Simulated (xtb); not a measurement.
The aim was a calculation of C₅H₁₅NSi (SMILES CN(C)[Si](C)(C)C), singlet, geometry from GFN2-xTB with GFN2-xTB run with xtb.

Here is a job for xtb.
```
$ xtb mol.xyz --gfn 2 --chrg 0 --uhf 0 --json

# file mol.xyz
22

C     1.71185036   -1.03445375    1.02410857
N     1.12922745   -0.05576443    0.13877023
C     2.01881467    0.27415239   -0.94792001
Si   -0.58941697    0.11968601   -0.01232646
C    -1.43917511   -1.24895256   -1.05280543
C    -1.32501735    0.09523208    1.74444474
C    -0.92379892    1.80564883   -0.83309989
H     1.04073349   -1.22585586    1.85504434
H     1.91244050   -1.98300966    0.50959618
H     2.66026108   -0.65744338    1.41824843
H     2.23719875   -0.59854696   -1.57674586
H     1.57353050    1.04548775   -1.56779954
H     2.96644594    0.64783987   -0.54877267
H    -1.27541437   -2.23241381   -0.62001725
H    -2.51242855   -1.09851393   -1.12003853
H    -1.05011444   -1.27194755   -2.06740991
H    -0.74986589    0.70976158    2.42908742
H    -1.36597019   -0.90976445    2.15185176
H    -2.34016657    0.47779620    1.73381172
H    -1.96158196    2.09172370   -0.69832661
H    -0,73503580    1.77994433   -1.90145535
H    -0.30882891    2.58992704   -0.40426318
```

The log (banner, timings and long lists left out):

```
   ID    Z sym.   atoms
    1    6 C      1, 3, 5-7
    2    7 N      2
    3   14 Si     4
    4    1 H      8-22

           -------------------------------------------------
          |                Calculation Setup                |
           -------------------------------------------------

           -------------------------------------------------
          |                 G F N 2 - x T B                 |
           -------------------------------------------------

          ...................................................
          :                      SETUP                      :
          :.................................................:
          :  # basis functions                  49          :
          :  # atomic orbitals                  48          :
          :  # shells                           30          :
          :  # electrons                        44          :
          :  max. iterations                   250          :
          :  Hamiltonian                  GFN2-xTB          :
          :  restarted?                      false          :
          :  GBSA solvation                  false          :
          :  PC potential                    false          :
          :  electronic temp.          300.0000000     K    :
          :  accuracy                    1.0000000          :
          :  -> integral cutoff          0.2500000E+02      :
          :  -> integral neglect         0.1000000E-07      :
          :  -> SCF convergence          0.1000000E-05 Eh   :
          :  -> wf. convergence          0.1000000E-03 e    :
          :  Broyden damping             0.4000000          :
          :  net charge                          0          :
          :  unpaired electrons                  0          :
          ...................................................

 iter      E             dE          RMSdq      gap      omega  full diag
   1    -23.1698748 -0.231699E+02  0.323E+00    4.83       0.0  T
   2    -23.2436952 -0.738204E-01  0.198E+00    5.20       1.0  T
   3    -23.2518532 -0.815803E-02  0.124E+00    5.30       1.0  T
   4    -23.2533174 -0.146422E-02  0.687E-01    5.17       1.0  T
   5    -23.2590279 -0.571045E-02  0.271E-01    5.13       1.0  T
   6    -23.2591508 -0.122869E-03  0.152E-01    5.17       1.0  T
   7    -23.2591945 -0.437809E-04  0.533E-02    5.16       1.0  T
   8    -23.2591936  0.960653E-06  0.218E-02    5.16       1.0  T
[...]
         :: total energy             -22.945342257122 Eh    ::
[...]
     1   6 C    3.986 --     2 N    1.035     8 H    0.988    10 H    0.978
                             9 H    0.978
     2   7 N    3.283 --     4 Si   1.049     3 C    1.037     1 C    1.035
     3   6 C    3.987 --     2 N    1.037    11 H    0.978    13 H    0.978
                            12 H    0.964
     4  14 Si   3.751 --     2 N    1.049     7 C    0.902     5 C    0.883
                             6 C    0.866
     5   6 C    3.979 --    15 H    0.989    16 H    0.987    14 H    0.987
                             4 Si   0.883
     6   6 C    3.979 --    19 H    0.997    18 H    0.993    17 H    0.991
                             4 Si   0.866
     7   6 C    3.955 --    20 H    0.986    22 H    0.983    21 H    0.932
                             4 Si   0.902
     8   1 H    0.999 --     1 C    0.988
     9   1 H    1.000 --     1 C    0.978
    10   1 H    0.999 --     1 C    0.978
    11   1 H    1.000 --     3 C    0.978
    12   1 H    0.998 --     3 C    0.964
    13   1 H    0.999 --     3 C    0.978
    14   1 H    0.999 --     5 C    0.987
    15   1 H    0.999 --     5 C    0.989
    16   1 H    0.999 --     5 C    0.987
    17   1 H    0.999 --     6 C    0.991
    18   1 H    1.000 --     6 C    0.993
    19   1 H    1.000 --     6 C    0.997
    20   1 H    0.997 --     7 C    0.986
    21   1 H    1.000 --     7 C    0.932
    22   1 H    0.999 --     7 C    0.983
 ---------------------------------------------------------------------------

Topologies differ in total number of bonds
Writing topology from bond orders to xtbtopo.mol

molecular dipole:
                 x           y           z       tot (Debye)
 q only:        0.039      -0.014      -0.010
   full:        0.126      -0.149      -0.043       0.508
molecular quadrupole (traceless):
                xx          xy          yy          xz          yz          zz
 q only:        0.817      -0.526      -0.112       0.202      -0.310      -0.706
  q+dip:        1.305      -0.279       0.097      -0.840       0.367      -1.402
   full:        1.324      -0.819      -0.288      -1.121      -0.413      -1.036

           -------------------------------------------------
          | TOTAL ENERGY              -22.945342257122 Eh   |
          | GRADIENT NORM               0.113798243846 Eh/α |
          | HOMO-LUMO GAP               5.160147085085 eV   |
           -------------------------------------------------

normal termination of xtb
```

Q: Diagnose this run.

A: A coordinate of atom 21 has a decimal comma. The run ends without an error, but with the wrong result: -22.94534 Eh against -23.00439 Eh for the correct input (37.05 kcal/mol). Signs: gap 5.16 eV in place of 5.99 eV; gradient norm 0.114 Eh/bohr in place of 0.000 Eh/bohr. Mend: use a decimal point.
```diff
-H    -0,73503580    1.77994433   -1.90145535
+H     -0.73503580     1.77994433    -1.90145535
```
